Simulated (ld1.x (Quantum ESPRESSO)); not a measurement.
# Pseudopotential generation for Fm (Z = 100): TM, PBE, scalar-relativistic.

- Element: fermium
- Generator: ld1.x (Quantum ESPRESSO) 7.5
- Type: norm-conserving Troullier–Martins (Kleinman–Bylander form)
- Functional: PBE
- Relativity: scalar-relativistic
- Frozen core: [Rn]
- Valence charge: 14
- Reference configuration: 5f12 6d0 7s2 7p0
- Partial waves: 7p (bound, empty): rc 4.00 bohr; 6d (bound, empty): rc 4.20 bohr; 5f (bound): rc 1.40 bohr; 7s (bound): rc 2.30 bohr
- Local potential: the s channel
- Core correction: Bessel-smoothed model core inside 1.25 bohr

Results:

```json
{
  "Cutoffs needed": "160 Ry and 230 Ry (the cutoffs (Ry, on a coarse ladder) from which the occupation-weighted sum of valence levels, in a spherical-Bessel basis at the reference potential, stays within 10 and 1 mRy of its value at 400 Ry)",
  "Ghost test": "no extra level below or beside the all-electron valence levels (p, d, f, s tested) (spherical-Bessel basis up to 400 Ry, 20 bohr box)",
  "Configuration tests": "1 of 7 tests not solved or not reliable; not counted: 5f11 6d0 7s0 7p0 (solver errors, printed error -1.6 eV)"
}
```

Generation and tests took about 1.9 s on one core of a shared server CPU.
